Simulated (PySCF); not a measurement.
Isomers of C6H5N, one GFN2-xTB conformer each. Single-point energies are computed at PBE0/pcSseg-1 (PySCF, gas phase, no added dispersion term), electronic only.

Question: Rank them by PBE0/pcSseg-1 energy, lowest first (kcal/mol).
A. `C/C=C/C#CC#N`
B. `[CH2:1]=[C:2]=[CH:3]/[CH:4]=[CH:5]/[C:6]#[N:7]` with C2–C3–C4–C5 180°
C. cyclopentadienecarbonitrile (`N#CC1=CC=CC1`)
D. `[H]/N=C1/C=C(C#C)C1`

Answer: C (0.0), B (32.6), A (33.8), D (56.6).

As drawn, the lowest has a C≡N group, which the highest lacks; the highest has a four-membered ring, a C≡C bond and a C=N bond, which the lowest lacks. Neighbours under 2.5 kcal/mol apart (C=C=C/C=C/C#N and C/C=C/C#CC#N) can change places with a better method, another conformer or zero-point energy. GFN2-xTB itself gives, in the same order: 0.0, 37.9, 33.1, 46.0. Both levels put the same isomer lowest; measured from each level's own lowest isomer, the values differ by up to 10.6 kcal/mol ([H]/N=C1/C=C(C#C)C1: 46.0 against 56.6).

Question: Which frontier levels, dipoles and rotational constants go with these structures?

Answer: 
```json
{"SMILES": "N#CC1=CC=CC1", "HOMO (eV, PBE0/pcSseg-1)": "-7.07", "LUMO (eV)": "-1.90", "dipole (D)": "4.58", "A, B, C (MHz)": "8443, 1946, 1597"}
{"SMILES": "C=C=C/C=C/C#N", "HOMO (eV, PBE0/pcSseg-1)": "-7.30", "LUMO (eV)": "-2.05", "dipole (D)": "5.18", "A, B, C (MHz)": "16750, 961.1, 914.5"}
{"SMILES": "C/C=C/C#CC#N", "HOMO (eV, PBE0/pcSseg-1)": "-7.50", "LUMO (eV)": "-2.03", "dipole (D)": "6.16", "A, B, C (MHz)": "30350, 845.1, 826.4"}
{"SMILES": "[H]/N=C1/C=C(C#C)C1", "HOMO (eV, PBE0/pcSseg-1)": "-7.24", "LUMO (eV)": "-1.88", "dipole (D)": "2.41", "A, B, C (MHz)": "12728, 1516, 1366"}
```

Run times: 4 timed runs behind this (PBE0/pcSseg-1 NMR shielding; inputs of 12 atoms) needed 14 to 30 s of wall time each, on one thread of various Arm Neoverse and Intel Xeon processors (where recorded). Some hosts were shared with other jobs.
